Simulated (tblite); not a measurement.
A tight-binding relaxation on `CC(=S)[C+]1[CH]C=CC=C1` [radical].

Computed with GFN2-xTB geometry optimisation, gas phase (tblite 0.8.0). Start geometry: from a force field or distance geometry. The command runs a driver script over a list of jobs; the input below is this job's line of settings and its coordinates in Å.

Command:
```bash
OMP_NUM_THREADS=1 python probes_run.py task.json out
```

Input:
```
{"job": {"kind": "relax", "xc": "GFN2-xTB", "basis": "xTB"}, "charge": 1, "multiplicity": 2}
C      2.372400    -1.175000    -0.244200
C      1.746800     0.101000     0.226000
S      2.766800     1.339100     0.587600
C      0.295000     0.260500     0.391200
C     -0.182100     1.554500     0.887800
C     -1.659200     1.519900     0.977500
C     -2.402600     0.479000     0.677100
C     -1.853100    -0.784200     0.212500
C     -0.545300    -0.887400     0.077500
H      3.419300    -1.171900     0.134300
H      2.438200    -1.094600    -1.367300
H      1.826500    -2.077700     0.083100
H      0.121300     2.335700     0.139100
H     -2.156000     2.419800     1.322900
H     -3.492300     0.601400     0.805300
H     -2.535400    -1.574300     0.003500
H     -0.167300    -1.833900    -0.274400
```

Output:
```
step      E/eV     max force
  0    -650.01123    5.287
  1    -650.72587    3.190
  2    -651.04004    2.045
  3    -651.34009    1.102
  4    -651.42525    0.805
  5    -651.50178    0.670
  6    -651.56949    0.672
  7    -651.61696    0.547
  8    -651.64810    0.436
  9    -651.67289    0.347
... (59 lines left out)
 69    -651.81512    0.023
 70    -651.81517    0.017
 71    -651.81522    0.015
 72    -651.81526    0.016
 73    -651.81530    0.013
 74    -651.81532    0.012
 75    -651.81535    0.012
 76    -651.81538    0.013
 77    -651.81541    0.011
 78    -651.81543    0.010
```

«max force» is the largest atomic force in eV/Å.

Q: From which step on does the largest force stay under 0.1 eV/Å, and how much energy is left to gain from there?

A: From step 59 (0.055 eV/Å), 2.6 meV above the end.

Main results: energy lowered by 41.6 kcal/mol over 78 steps; largest atomic force 0.010 eV/Å at the end.

Q: Give the final coordinates.

A: 0.307 Å rms from the input after alignment:
```
atom  x, y, z in Å
C1     2.3902   -1.1233   -0.2493
C2     1.7234    0.1347    0.1869
S3     2.7193    1.4093    0.5058
C4     0.2997    0.2129    0.3175
C5    -0.2818    1.4327    0.7243
C6    -1.6409    1.5521    0.8586
C7    -2.4703    0.4649    0.5948
C8    -1.9160   -0.7467    0.1958
C9    -0.5503   -0.8747    0.0568
H10    3.4723   -1.0167   -0.2915
H11    2.0300   -1.4076   -1.2399
H12    2.1450   -1.9306    0.4435
H13    0.3865    2.2657    0.9255
H14   -2.0754    2.4910    1.1697
H15   -3.5400    0.5607    0.7002
H16   -2.5600   -1.5891   -0.0047
H17   -0.1387   -1.8233   -0.2545
```

Time: 0.49 s of wall time. Hardware: an Arm Neoverse V2 with one thread (shared host).
Labels such as C1 count atoms from 1, the log's own numbers from 0.
